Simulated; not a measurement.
All-electron atom: In XXVI in [Ar] 3d6.

All-electron calculation, Dirac Kohn-Sham, BP86, spin-unpolarised, spherical densities, finite nucleus; open shells fill j = l - 1/2 first; Fermi nuclear charge, rms radius 4.6156 fm. Program: a radial shooting solver on a logarithmic mesh with Libxc functionals.

Energy parts (Ry):
| part | energy |
|---|---|
| total | -11048.75372 |
| kinetic | 11644.98867 |
| electron-nucleus | -25045.95184 |
| Hartree | 2608.64951 |
| exchange-correlation | -256.44006 |

Orbitals (lengths in bohr, moments of r in powers of bohr):
| orbital | occ. | eigenvalue (Ry) | <1/r> | <r^4> | <r> |
|---|---|---|---|---|---|
| 1s1/2 | 2 | -2110.422 | 51.86 | 3.716e-06 | 0.02971 |
| 2s1/2 | 2 | -375.4061 | 12.05 | 0.0006357 | 0.1276 |
| 2p1/2 | 2 | -355.2552 | 12.02 | 0.0004100 | 0.1080 |
| 2p3/2 | 4 | -339.6406 | 11.23 | 0.0004775 | 0.1132 |
| 3s1/2 | 2 | -120.2766 | 4.466 | 0.02364 | 0.3323 |
| 3p1/2 | 2 | -112.3717 | 4.389 | 0.02200 | 0.3206 |
| 3p3/2 | 4 | -109.1765 | 4.197 | 0.02445 | 0.3299 |
| 3d3/2 | 4 | -95.88686 | 4.066 | 0.01805 | 0.2952 |
| 3d5/2 | 2 | -95.19133 | 4.016 | 0.01863 | 0.2980 |
| 4s1/2 | 0 | -57.05230 | 2.168 | 0.3537 | 0.6711 |
| 4p1/2 | 0 | -53.89821 | 2.118 | 0.3686 | 0.6733 |
| 4p3/2 | 0 | -52.88068 | 2.054 | 0.3975 | 0.6867 |
| 4d3/2 | 0 | -47.83019 | 1.965 | 0.4035 | 0.6790 |
| 4d5/2 | 0 | -47.60916 | 1.949 | 0.4118 | 0.6828 |
| 4f5/2 | 0 | -42.49689 | 1.789 | 0.3215 | 0.6390 |
| 4f7/2 | 0 | -42.44234 | 1.784 | 0.3238 | 0.6404 |

The highest occupied level is 3d5/2 at -1295.1 eV. Summed over all electrons, <r^2> = 1.740 bohr^2, which gives a Langevin (diamagnetic) susceptibility term of -1.38 x 10^-6 cm^3/mol. For comparison, the ionisation energy in NIST's Atomic Spectra Database is 1328 eV (theoretical). In exact Kohn-Sham theory the highest level is minus the ionisation energy, but local and semilocal functionals leave it too shallow, through self-interaction and a potential that decays too fast; potentials with the right tail come closer. The electron density at the nucleus is 1.747e+05 e/bohr^3.

Beside tabulated values, note that spin-unpolarised runs miss the spin-polarisation part of the exchange energy of open shells.

Timing: the run behind this needed 0.08 s on one thread (processor not recorded).
